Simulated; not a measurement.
Compare A (`O[SiH](O)CF`) with its isomer B (`OC[SiH](O)F`).

Program: an electronic-structure code. Geometries: PBE0-D4/def2-TZVP. ΔE: electronic, gas phase. CCSD(T)/CBS is the MP2 limit (def2-TZVPP, def2-QZVPP) plus CCSD(T) − MP2 in def2-TZVPP, frozen cores. DFT in def2-TZVPP. B3LYP here is the variant with VWN-RPA as its local correlation; programs differ in this. One conformer a species, not always the lowest.

Q: Which is lower in electronic energy at CCSD(T)/CBS, and by how much? (Estimate.)

A: the program gave: B, by 11.7 kcal/mol.

Q: Give E(B) − E(A) in kcal/mol with PBE0-D4, HF/def2-TZVPP, r2SCAN-D4, MP2/def2-TZVPP, B3LYP-D4, B2PLYP, PBE-D4. (Best estimate.)

A: the program gave: PBE0-D4 -11.3, HF/def2-TZVPP -10.2, r2SCAN-D4 -11.2, MP2/def2-TZVPP -12.2, B3LYP-D4 -10.9, B2PLYP -11.2, PBE-D4 -11.3. None reverses the order clearly.

Largest T1 diagnostic: 0.011.

In def2-TZVPP, CCSD(T) changes the Hartree–Fock value by −1.4 kcal/mol (the triples alone add −0.1 kcal/mol) and MP2 changes it by −2.0 kcal/mol.

Wall-clock times of runs on species here (10 atoms): PBE-D4/def2-TZVPP single point (2 runs), 2.2 to 2.3 s each; CCSD(T)/def2-TZVPP single point (2 runs), 2.2 to 2.6 min each. They ran on 4 threads of Arm Neoverse V1. The hosts were shared with other jobs. The program was a development build.
